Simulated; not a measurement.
Reactions of C2H6F2Si2, SMILES `C=C[SiH2][SiH](F)F`.

Gas-phase electronic energies from the program, PBE0-D4/def2-TZVP geometries. CBS: MP2 limit from def2 TZ/QZ plus the TZ coupled-cluster correction, frozen cores. This one scheme is used for every species. DFT in def2-TZVPP. def2 core potentials past Kr. For I outer-core shells are correlated without core-valence functions, which leaves a few kJ/mol of doubt a bond. Each species was taken in one conformer, which may not be the lowest.

| reaction | CCSD(T)/CBS(def2) (kJ/mol) |
| --- | --- |
| `C=C[SiH2][SiH](F)F` + `C=C[SiH2]S` → `C=C[SiH2]S[SiH](F)F` + `C=C[SiH3]` | -85 |
| `C=C[SiH2][SiH](F)F` + `C=CCS` → `C=CCSC=C` + `F[SiH](F)[SiH3]` | ? |
| `C=C[SiH2][SiH](F)F` + HI → `C=C[SiH2]I` + `F[SiH2]F` | -106 |
| `C=C[SiH2][SiH](F)F` + `BN` → `BN[SiH](F)F` + `C=C[SiH3]` | -79 |
| `C=C[SiH2][SiH](F)F` + `N[SiH](O)O` → `O[SiH](O)N[SiH](F)F` + `C=C[SiH3]` | -99 |
| `C=C[SiH2][SiH](F)F` + `O[SiH](F)F` → `C=C[SiH2]O[SiH](F)F` + `F[SiH2]F` | -125 |
| `C=C[SiH2][SiH](F)F` + H₂O → `O[SiH](F)F` + `C=C[SiH3]` | ? |
| `C=C[SiH2][SiH](F)F` + `S[SiH2]Cl` → `F[SiH](F)S[SiH2]Cl` + `C=C[SiH3]` | -79 |
| `C=C[SiH2][SiH](F)F` + `S[SiH](Cl)Cl` → `C=C[SiH2]S[SiH](Cl)Cl` + `F[SiH2]F` | ? |

(1) Fill in the missing values. (Best estimate.)

Largest T1 diagnostic: 0.013, for `F[SiH](F)[SiH3]`.

Results:

(1) The calculation gave: `C=C[SiH2][SiH](F)F` + `C=CCS` → `C=CCSC=C` + `F[SiH](F)[SiH3]`: +22.9 kJ/mol; `C=C[SiH2][SiH](F)F` + H₂O → `O[SiH](F)F` + `C=C[SiH3]`: -134.0 kJ/mol; `C=C[SiH2][SiH](F)F` + `S[SiH](Cl)Cl` → `C=C[SiH2]S[SiH](Cl)Cl` + `F[SiH2]F`: -87.3 kJ/mol.

Wall times of runs on species here (2 to 14 atoms): PBE0-D4/def2-TZVPP single point (21 runs), 0.2 to 6 s each on 2 to 4 threads, plus one NVIDIA H100 GPU for 6 of the runs; PBE0-D4/def2-TZVP vibrational analysis (15 runs), 0.8 s to 3.6 min each on 2 to 4 threads. They ran on various AMD EPYC, Arm Neoverse and Intel Xeon processors (where recorded). Some hosts and some GPUs were shared with other jobs. The program was a development build.
